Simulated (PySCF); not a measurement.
# A series of derivatives of C1CO[SiH2]OC1

Parent skeleton `[CH2:1]1[CH2:2][O:3][SiH2:4][O:5][CH2:6]1`; one hydrogen on atom 4 is replaced by X. Hydrogens on one atom are averaged.

[PySCF 2.14: structure optimised with GFN2-xTB; GIAO PBE0/pcSseg-1 shieldings; in vacuum; equivalent nuclei averaged; one computed conformer; non-relativistic]

Chemical shifts δ = σref − σ; $^{13}$C and $^{29}$Si and $^{1}$H vs TMS; H2O for $^{17}$O, all at this level.

Parent (X = H): C1 36.7, C2/C6 67.1, O3/O5 34.3, Si4 -32.7, H(C1) 1.78, H(C2)/H(C6) 4.39, H(Si4) 4.98 ppm. Effects are Δδ = δ(X) − δ(H), positive for deshielding.

(1) Order these by the shift of H(Si4), most shielded first.
A. X = OSiH3
B. X = N=CH2
C. X = CH2NH2
D. X = CH2SiH3

(2) Order these by the shift of Si4, most shielded first.
A. X = OSiH3
B. X = CH2NH2
C. X = propynyl
D. X = N=CH2
E. X = CH2Cl
F. X = CH2SiH3

Answers

(1) A (-0.60 ppm), B (-0.13 ppm), C (+0.06 ppm), D (+0.37 ppm).

(2) A (-39.3 ppm), C (-22.0 ppm), D (-14.4 ppm), E (+8.1 ppm), F (+10.2 ppm), B (+14.8 ppm).

Experimental scales use liquid or dissolved standards, which lie at an offset from isolated H2O (liquid H2O: subtract about 36 ppm).

Run times: 7 timed runs behind this (PBE0/pcSseg-1 NMR shielding; inputs of 14 to 20 atoms) took 16 to 69 s of wall time each (median 53 s), on one thread of various Arm Neoverse processors. The hosts were shared with other jobs, which can slow a run.
